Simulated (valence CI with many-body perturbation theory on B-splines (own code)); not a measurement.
# Energy levels of Fr³⁶⁺

Calculated by relativistic CI+MBPT: five valence electrons over a frozen Dirac-Fock core [Kr] 4d10, a basis of 7 s, 7 p, 7 d, 7 f, 4 g, 2 h functions for each j, with the one-electron correlation potential Σ1 (screened to all orders), the two-electron term Σ2, the three-electron term Σ3, Breit, model QED; selected single and double excitations, second order for the rest, scaled by the run's own slope (own B-spline code, finite nucleus).

No measured spectrum was set against this ion. As an estimate, large intervals hold to a few tenths of a per cent, small ones and those within an open d or f shell to about a per cent. Among the levels kept, up to 960 cm⁻¹ of a level comes from second order outside the variational space, and about a tenth of that is noise between levels of different J, which matters for small intervals. Only levels of the ground parity were solved; by the run's estimate the other parity begins above the list, which can be wrong where configurations are misplaced.

Levels 136 to 180 of 194, with energies above the lowest level, (4f5/2^5) J=5/2. "Leading %" is the weight of the configuration and term that name the level; weights of strongly mixed levels are sums over their largest components and can fall short. In the jj column 3d3/2^4 stands for four electrons in 3d with j = 3/2. Lifetimes count E1, E2, E3, M1 and M2 decay at the calculated energies, and are blank where another channel may lead or the interval is too uncertain; long ones can be off by a factor of two.

```tsv
No.	Configuration	Term	J	E (eV)	Leading %	Lifetime	Second component	Leading jj
136	4f⁵	²K°	15/2	44.477	51	56.2 μs	32 % 4f⁵ ²L°	4f5/2 4f7/2^4 (81 %)
137	4f⁵	²F°	7/2	44.552	51	50.5 μs	27 % 4f⁵ ²G°	4f5/2 4f7/2^4 (73 %)
138	4f⁵	²F°	5/2	44.679	37	104 μs	20 % 4f⁵ ⁴D°	4f5/2^2 4f7/2^3 (53 %)
139	4f⁵	²I°	11/2	44.700	30		26 % 4f⁵ ⁴H°	4f5/2^2 4f7/2^3 (59 %)
140	4f⁵	²P°	3/2	44.863	22	44.9 μs	20 % 4f⁵ ²D°	4f5/2 4f7/2^4 (68 %)
141	4f⁵	²H°	9/2	44.980	31	63.0 μs	28 % 4f⁵ ⁴I°	4f5/2 4f7/2^4 (34 %)
142	4f⁵	⁴D°	1/2	46.042	64		33 % 4f⁵ ²P°	4f5/2^2 4f7/2^3 (80 %)
143	4f⁵	²H°	9/2	46.132	43		30 % 4f⁵ ²G°	4f5/2 4f7/2^4 (65 %)
144	4f⁵	⁴P°	3/2	46.203	27	61.1 μs	21 % 4f⁵ ²D°	4f5/2^2 4f7/2^3 (53 %)
145	4f⁵	²F°	5/2	46.342	55	51.1 μs	25 % 4f⁵ ²D°	4f5/2 4f7/2^4 (81 %)
146	4f⁵	²F°	7/2	46.414	52		21 % 4f⁵ ⁴D°	4f5/2^2 4f7/2^3 (55 %)
147	4f⁵	⁴I°	15/2	46.551	37		33 % 4f⁵ ²L°	4f5/2^2 4f7/2^3 (62 %)
148	4f⁵	²K°	13/2	46.683	46		42 % 4f⁵ ²I°	4f5/2^2 4f7/2^3 (79 %)
149	4f⁵	⁴I°	11/2	46.856	36		27 % 4f⁵ ²H°	4f5/2^2 4f7/2^3 (58 %)
150	4f⁵	⁴F°	9/2	46.972	31		25 % 4f⁵ ²H°	4f5/2^2 4f7/2^3 (58 %)
151	4f⁵	²P°	3/2	47.144	27		24 % 4f⁵ ²D°	4f5/2 4f7/2^4 (61 %)
152	4f⁵	⁴G°	5/2	47.439	26	49.2 μs	26 % 4f⁵ ⁴D°	4f5/2^2 4f7/2^3 (62 %)
153	4f⁵	²I°	13/2	47.865	55		16 % 4f⁵ ²K°	4f5/2 4f7/2^4 (49 %)
154	4f⁵	²G°	7/2	47.963	53		17 % 4f⁵ ²F°	4f5/2^2 4f7/2^3 (79 %)
155	4f⁵	⁴F°	5/2	48.932	46		34 % 4f⁵ ²F°	4f5/2^2 4f7/2^3 (61 %)
156	4f⁵	²I°	11/2	48.965	46		40 % 4f⁵ ⁴G°	4f5/2^2 4f7/2^3 (84 %)
157	4f⁵	²G°	7/2	49.245	45		25 % 4f⁵ ²F°	4f5/2 4f7/2^4 (52 %)
158	4f⁵	²H°	9/2	49.392	63		22 % 4f⁵ ²G°	4f5/2^2 4f7/2^3 (78 %)
159	4f⁵	²H°	11/2	49.611	39		27 % 4f⁵ ²I°	4f5/2 4f7/2^4 (73 %)
160	4f⁵	²D°	3/2	49.857	36		28 % 4f⁵ ⁴F°	4f5/2^2 4f7/2^3 (52 %)
161	4f⁵	²L°	15/2	50.703	38		30 % 4f⁵ ⁴I°	4f7/2^5 (52 %)
162	4f⁵	²F°	5/2	51.629	35		23 % 4f⁵ ⁴G°	4f5/2^2 4f7/2^3 (45 %)
163	4f⁵	²H°	11/2	51.919	51		32 % 4f⁵ ²I°	4f5/2 4f7/2^4 (66 %)
164	4f⁵	⁴I°	13/2	52.016	44		23 % 4f⁵ ²I°	4f5/2 4f7/2^4 (55 %)
165	4f⁵	⁴F°	7/2	52.401	31		26 % 4f⁵ ²G°	4f5/2^2 4f7/2^3 (51 %)
166	4f⁵	²G°	7/2	52.587	35		16 % 4f⁵ ⁴D°	4f5/2^2 4f7/2^3 (49 %)
167	4f⁵	²D°	5/2	52.702	41		25 % 4f⁵ ²F°	4f5/2 4f7/2^4 (40 %)
168	4f⁵	²P°	3/2	53.282	41		20 % 4f⁵ ⁴D°	4f5/2 4f7/2^4 (52 %)
169	4f⁵	²G°	9/2	53.697	39		32 % 4f⁵ ⁴F°	4f5/2 4f7/2^4 (52 %)
170	4f⁵	²P°	1/2	54.205	76		22 % 4f⁵ ⁴D°	4f5/2^2 4f7/2^3 (46 %)
171	4f⁵	²G°	9/2	54.356	36		31 % 4f⁵ ²H°	4f5/2 4f7/2^4 (36 %)
172	4f⁵	²L°	17/2	54.495	66		22 % 4f⁵ ²M°	4f5/2 4f7/2^4 (87 %)
173	4f⁵	²K°	15/2	54.547	60		19 % 4f⁵ ²L°	4f5/2^2 4f7/2^3 (68 %)
174	4f⁵	²I°	13/2	55.052	59		26 % 4f⁵ ²K°	4f5/2 4f7/2^4 (85 %)
175	4f⁵	²G°	9/2	55.283	47		30 % 4f⁵ ²H°	4f5/2 4f7/2^4 (51 %)
176	4f⁵	²P°	3/2	55.441	36		32 % 4f⁵ ²D°	4f7/2^5 (45 %)
177	4f⁵	⁴G°	7/2	55.579	29		24 % 4f⁵ ²F°	4f5/2 4f7/2^4 (47 %)
178	4f⁵	²H°	11/2	56.055	39		28 % 4f⁵ ²I°	4f5/2^2 4f7/2^3 (49 %)
179	4f⁵	⁴G°	9/2	56.705	44		23 % 4f⁵ ²H°	4f5/2 4f7/2^4 (48 %)
180	4f⁵	²K°	15/2	56.731	73		11 % 4f⁵ ²L°	4f5/2 4f7/2^4 (72 %)
```

Where two levels of one J and parity lie close, their mixing, g and order are uncertain.

Timing: the calculation behind this took 6.7 min (wall time) on one thread of Intel Xeon at 2.3 GHz. The host was shared, so the time is rough.
